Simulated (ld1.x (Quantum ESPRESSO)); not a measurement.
**Which change was made? (U, PAW)**

```
Element                 : U (Z = 92)
Generator               : ld1.x (Quantum ESPRESSO) 7.5
Type                    : PAW
Functional              : revPBE
Relativity              : scalar-relativistic
Frozen core             : [Xe] 4f14 5d10
Valence charge          : 14
Reference configuration : 5f3 6s2 6p6 6d0 7s0 7p0 (charge +3)
Partial waves           : 6s (bound): rcut 1.85, rcutus 2.15 bohr; 7s (bound, empty): rcut 1.85, rcutus 2.15 bohr; 6p (bound): rcut 2.45, rcutus 2.80 bohr; 7p (bound, empty): rcut 2.45, rcutus 2.80 bohr; 6d (bound, empty): rcut 1.90, rcutus 2.40 bohr; 6d channel at -1.3 Ry: rcut 1.90, rcutus 2.40 bohr; 5f (bound): rcut 1.30, rcutus 1.50 bohr; 5f channel at -0.55 Ry: rcut 1.30, rcutus 1.50 bohr
Local potential         : all-electron potential smoothed inside 1.65 bohr (lloc = -1)
Core correction         : Bessel-smoothed model core inside 0.85 bohr
Augmentation charge     : PSQ, radius 1.15 bohr
```

Cutoffs, loose and tight: the cutoffs (Ry, on a coarse ladder) from which the occupation-weighted sum of valence levels, in a spherical-Bessel basis at the reference potential, stays within 10 and 1 mRy of its value at 400 Ry. They do not see the model core or the augmentation charge, which bear on the density cutoff. Test errors are all-electron minus pseudo excitation energies from the reference, over the configurations 5f3 6s2 6p6 6d1 7s2 7p0; 5f3 6s2 6p6 6d1 7s1 7p0; 5f3 6s2 6p6 6d1 7s0 7p0; 5f2 6s2 6p6 6d2 7s1 7p0; 5f4 6s2 6p6 6d1 7s0 7p0; 5f3 6s2 6p6 6d0 7s2 7p1; 5f4 6s2 6p6 6d0 7s2 7p0; variants that change the core or the reference have their own tests. The largest error is taken over the tests solved by every variant that gives reliable tests at all, those not shown here included: 5f3 6s2 6p6 6d1 7s0 7p0; 5f3 6s2 6p6 6d1 7s1 7p0; 5f3 6s2 6p6 6d1 7s2 7p0.

The base gives: outcome: generated, overlap not positive; bound ghosts: s (p not tested, overlap not positive); largest test error (meV): +17.

**Question.** After one change the result is: outcome: generated; cutoff, loose: 60 Ry; cutoff, tight: 100 Ry; bound ghosts: s; largest test error (meV): +18. Which change was it?
A. waves 5f (bound): rcut 0.96, rcutus 1.02 bohr; 5f channel at -0.55 Ry: rcut 0.96, rcutus 1.02 bohr
B. core [Rn], valence charge 6; reference 5f4 6d0 7s2 7p0; waves now 7s (bound): rcut 3.40, rcutus 3.60 bohr; 7s channel at 1 Ry: rcut 3.40, rcutus 3.60 bohr; 7p (bound): rcut 3.90, rcutus 4.75 bohr; 7p channel at 1 Ry: rcut 3.90, rcutus 4.75 bohr; 6d (bound): rcut 2.45, rcutus 3.35 bohr; 6d channel at -1.3 Ry: rcut 2.45, rcutus 3.35 bohr; 5f (bound): rcut 1.45, rcutus 1.80 bohr; 5f channel at -0.55 Ry: rcut 1.45, rcutus 1.80 bohr; local potential all-electron potential smoothed inside 3.30 bohr (lloc = -1); core correction a·sin(br)/r model core inside 1.20 bohr; augmentation PSQ, radius 1.25 bohr
C. waves 6p (bound): rcut 2.45, rcutus 3.52 bohr; 7p (bound): rcut 2.45, rcutus 3.52 bohr

**Answer.** C. The others give: waves 5f (bound): rcut 0.96, rcutus 1.02 bohr; 5f channel at -0.55 Ry: rcut 0.96, rcutus 1.02 bohr → outcome: failed: run_pseudo: Errors in PS-KS equation | core [Rn], valence charge 6; reference 5f4 6d0 7s2 7p0; waves now 7s (bound): rcut 3.40, rcutus 3.60 bohr; 7s channel at 1 Ry: rcut 3.40, rcutus 3.60 bohr; 7p (bound): rcut 3.90, rcutus 4.75 bohr; 7p channel at 1 Ry: rcut 3.90, rcutus 4.75 bohr; 6d (bound): rcut 2.45, rcutus 3.35 bohr; 6d channel at -1.3 Ry: rcut 2.45, rcutus 3.35 bohr; 5f (bound): rcut 1.45, rcutus 1.80 bohr; 5f channel at -0.55 Ry: rcut 1.45, rcutus 1.80 bohr; local potential all-electron potential smoothed inside 3.30 bohr (lloc = -1); core correction a·sin(br)/r model core inside 1.20 bohr; augmentation PSQ, radius 1.25 bohr → outcome: failed: new_paw_hamiltonian: negative rho. A file whose overlap is not positive is unfit for use, and its test errors describe a broken file.

Cost: 4 timed runs behind this (2 unconverged or failed) lasted 0.24 to 2.8 s of wall time each, on one thread (processor not recorded).
